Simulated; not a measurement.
All-electron atom: Mo3+ in [Ar] 3d10 4s2 4p4 4d3 4f2 (not the ground configuration). All-electron calculation, scalar-relativistic Kohn-Sham, BLYP, spin-polarised, spherical densities, point nucleus; open shells are filled with parallel spins first (spin-orbit coupling, left out, can overturn this in heavy ions). Program: a radial shooting solver on a logarithmic mesh with Libxc functionals.

Unscreened Slater integrals over Kohn-Sham orbitals (hartree). They are taken over the spin-up orbitals. Empty in this configuration: 5s.

integral      value
F0(4f,4f)   0.31155
F2(4f,4f)   0.15204
F4(4f,4f)  0.096381
F6(4f,4f)  0.069657
F0(4f,4d)   0.39335
F2(4f,4d)   0.15319
F4(4f,4d)  0.089337
G1(4f,4d)   0.16416
G3(4f,4d)  0.097690
G5(4f,4d)  0.067721
F0(4f,4p)   0.40706
F2(4f,4p)   0.13387
G2(4f,4p)  0.090196
G4(4f,4p)  0.059701
F0(4f,4s)   0.41105
G3(4f,4s)  0.061686
F0(4f,5s)   0.33324
G3(4f,5s)   0.11851
F0(4d,4d)   0.62129
F2(4d,4d)   0.31853
F4(4d,4d)   0.21128
F0(4d,4p)   0.68273
F2(4d,4p)   0.34426
G1(4d,4p)   0.43230
G3(4d,4p)   0.26683
F0(4d,4s)   0.70399
G2(4d,4s)   0.31834
F0(4d,5s)   0.42764
G2(4d,5s)  0.075511
F0(4p,4p)   0.76891
F2(4p,4p)   0.40707
F0(4p,4s)   0.80065
G1(4p,4s)   0.54580
F0(4p,5s)   0.44380
G1(4p,5s)  0.038175
F0(4s,4s)   0.83746
F0(4s,5s)   0.44923
G0(4s,5s)  0.025705
F0(5s,5s)   0.36092

Derived for the open shells (J is the average intra-shell exchange parameter used in DFT+U). 4p: J = F2/5 = 0.08141 hartree. 4d: Racah B = F2/49 - 5 F4/441 = 0.004105 hartree, C = 35 F4/441 = 0.01677 hartree, C/B = 4.08, F4/F2 = 0.663, J = (F2 + F4)/14 = 0.03784 hartree. 4f: F4/F2 = 0.634, F6/F2 = 0.458, J = (286 F2 + 195 F4 + 250 F6)/6435 = 0.01238 hartree.

Time and hardware: the run behind this needed 0.27 s of wall time on one thread (processor not recorded).
